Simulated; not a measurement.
Reactions of C₃H₅NO (`CC(O)C#N`).

Calculated with an electronic-structure code (gas phase, PBE0-D4/def2-TZVP geometries, no zero-point term in ΔE). CCSD(T)/CBS adds triple-zeta CCSD(T) − MP2 to the extrapolated MP2 energy (def2 sets, frozen cores). For Ga, Ge outer-core shells are correlated without core-valence functions, which leaves a few kJ/mol of doubt a bond. Scalar relativity is left out up to krypton. Each species was taken in one conformer, which may not be the lowest.

(1) Order these by ΔE at CCSD(T)/CBS, lowest first. (Best estimate.)
A. `CC(O)C#N` + `[F][GaH2]` → `N#[C][GaH][F]` + ethanol
B. `CC(O)C#N` → `NC1CC1=O`
C. `CC(O)C#N` + `[SH][GeH3]` → `N#C[S][GeH3]` + ethanol

Largest T1 diagnostic: 0.015, for `N#[C][GaH][F]`.

Results:

(1) A (-52.4 kJ/mol), C (+20.9 kJ/mol), B (+150.7 kJ/mol).

Wall times of runs on species here: PBE0-D4/def2-TZVP vibrational analysis (7 runs), 27 s to 3 min each. They ran on 2 threads of AMD EPYC 7B13 or Arm Neoverse V1 (where recorded). Some shared hosts; development build.
